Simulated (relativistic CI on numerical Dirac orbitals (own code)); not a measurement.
## Es: q coefficients and field-shift factors

Calculated at this level of theory: Dirac-Coulomb-Breit CI, separate exchange-only KLI orbitals for each configuration, valence Slater integrals scaled by 0.85, P86 correlation energy added to each configuration, derivatives by finite differences, QED left out (own radial code, finite nucleus).

Configurations in the expansion (outside the closed core [Rn]): 5f¹¹7s², 5f¹¹7s7p, 5f¹¹7s8s, 5f¹²7s, 5f¹²7p, 5f¹³, 5f¹¹8s², 5f¹²6f. The list is cut by size and lacks configurations that can hold low levels.

With x = (α/α₀)² − 1 an excitation energy changes as ω = ω₀ + qx; K = 2q/ω₀ is the relative enhancement. Terms are leading LS components, so labels can repeat. The field-shift factor is F = δν/δ⟨r²⟩ for the transition from the lowest level.

Lowest level 5f¹¹7s² ⁴I°15/2.

```
          Level  ω₀ (cm⁻¹)  q (cm⁻¹)        K  F (GHz/fm²)
 5f¹¹7s² ²G°9/2     8544.4     -2463   -0.577         2.43
5f¹¹7s² ²H°11/2    10085.7    -51.29  -0.0102         3.28
5f¹¹7s² ⁴I°13/2    10787.0      8707     1.61          4.7
5f¹¹7s7p ⁶H15/2    12749.6     10280     1.61        -83.9
 5f¹¹7s² ²P°3/2    13375.9     -2885   -0.431          3.9
5f¹¹7s7p ⁶I17/2    14395.3     12730     1.77          -86
5f¹¹7s7p ²K15/2    14813.4     13290     1.79          -89
5f¹¹7s7p ⁴H13/2    15140.5     13590      1.8        -89.1
5f¹¹7s7p ⁶K19/2    17114.6     16920     1.98        -87.7
 5f¹¹7s² ⁴I°9/2    17694.9      8348    0.944         6.82
5f¹¹7s7p ⁶I17/2    17724.9     17340     1.96        -88.9
5f¹¹7s7p ⁴I15/2    18226.9     17750     1.95        -90.4
5f¹¹7s7p ²I13/2    18571.9     18060     1.95        -91.7
5f¹¹7s7p ²H11/2    18667.8     18290     1.96        -92.8
 5f¹¹7s² ⁴F°5/2    19903.7     399.8   0.0402         6.39
5f¹¹7s² ⁴I°11/2    19905.6      8356     0.84         7.34
 5f¹¹7s² ⁴F°7/2    20795.9      6484    0.624         7.38
 5f¹¹7s7p ⁴F9/2    21520.1      8066     0.75        -82.8
 5f¹¹7s² ⁴S°3/2    22203.2      6739    0.607         7.88
5f¹¹7s7p ⁴G11/2    22886.4     10560    0.923        -83.1
5f¹¹7s7p ⁴G11/2    23198.6     10600    0.914        -83.7
 5f¹¹7s7p ⁴F7/2    23368.3     11080    0.948        -86.6
 5f¹¹7s7p ²H9/2    23467.2     11020    0.939          -86
```

Correlation outside the listed configurations is missing or only estimated: errors of thousands of cm⁻¹ between configurations and terms are usual at this charge. Rates and lifetimes follow the computed energies and can be off by large factors. The fine structure of a lone outer electron comes out too small, for d and f at times inverted, and misplaced configurations move strength between like terms.
